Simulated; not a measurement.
Values are calculated unless marked as measured or tabulated.
Pa3+, 88 electrons, occupied as [Rn] 6d2 (not the ground configuration). Code: a radial shooting solver on a logarithmic mesh with Libxc functionals. Model: Dirac Kohn-Sham, LDA (Slater exchange, Perdew-Wang correlation), spin-unpolarised, spherical densities, finite nucleus; open shells are shared between the two j in proportion to 2j + 1; Fermi nuclear charge, rms radius 5.6995 fm.

Normalised radial functions P(r) = r R(r) (large component), r in bohr:

```
   r/bohr * 6p1/2, o 6p3/2 (the largest magnitude, 0.945, reaches the edge; | marks zero, & curves that meet)
  0.00252                             o*
 0.003415                             o*
 0.004629                             |&
 0.006273                             |o*
 0.008502                             |o *
  0.01152                             | o*
  0.01562                             |  o*
  0.02116                             |   o*
  0.02868                             |    &
  0.03887                             |   &
  0.05268                             * o
   0.0714                         * o |
  0.09676                      *o     |
   0.1311                       o*    |
   0.1777                             o   *
   0.2409                             |       o *
   0.3264                             |    *  o
   0.4424                    *    o   |
   0.5996              *o             |
   0.8126                     o     * |
    1.101                             |          o       *
    1.493                             |                       o  *
    2.023                             |                   * o
    2.741                             |       *   o
    3.715                             | * o
    5.035                             *o
    6.824                             &
```

6p1/2: eigenvalue -56.290 eV, 4 radial nodes at r = 0.0533, 0.158, 0.367, 0.834 bohr, <r> = 1.62 bohr, 90 % of the charge inside 2.31 bohr. 6p3/2: eigenvalue -46.860 eV, 4 radial nodes at r = 0.0631, 0.177, 0.408, 0.928 bohr, <r> = 1.82 bohr, 90 % of the charge inside 2.59 bohr.

The run behind this took 0.24 s on one thread (processor not recorded).
